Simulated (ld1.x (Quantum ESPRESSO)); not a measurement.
**Building the ultrasoft potential for aluminium (PBEsol, scalar-relativistic).**

Al, ultrasoft, made with ld1.x (Quantum ESPRESSO) 7.5 (PBEsol, scalar-relativistic). Core [Ne], reference 3s1.5 3p0 (charge +1.5). Waves: 3s (bound): rcut 1.20, rcutus 1.65 bohr; 3s channel at 0.4 Ry: rcut 1.20, rcutus 1.65 bohr; 3p (bound, empty): rcut 1.55, rcutus 2.00 bohr; 3p channel at -0.25 Ry: rcut 1.55, rcutus 2.00 bohr. Local part: all-electron potential smoothed inside 1.65 bohr (lloc = -2). Core correction: a·sin(br)/r model core inside 1.65 bohr. Augmentation charge: PSQ, inside the norm-conserving radii.

All-electron outer shells of the reference configuration (PBEsol, scalar-relativistic, ld1.x):

| shell | level (eV) | outermost node (bohr) | outermost maximum (bohr) |
| --- | --- | --- | --- |
| 3s | -19.15 | 0.80 | 1.96 |
| 3p | -13.01 | 0.81 | 2.30 |

What the tests gave:

| Property | Result |
| --- | --- |
| Cutoffs needed | 10 Ry and 15 Ry (the cutoffs (Ry, on a coarse ladder) from which the occupation-weighted sum of valence levels, in a spherical-Bessel basis at the reference potential, stays within 10 and 1 mRy of its value at 400 Ry) |
| Ghost test | no extra level below or beside the all-electron valence levels (s, p, d, f tested) (spherical-Bessel basis up to 400 Ry, 20 bohr box) |
| Configuration tests | test run stopped at test 2 of 7 (negative rho) |
| Lowest eigenvalue of the overlap operator | 0.54 (s channel) |
| Density cutoff estimated by the generator | 134 Ry |

Generation and tests took about 2.3 s on one core of a shared server CPU.
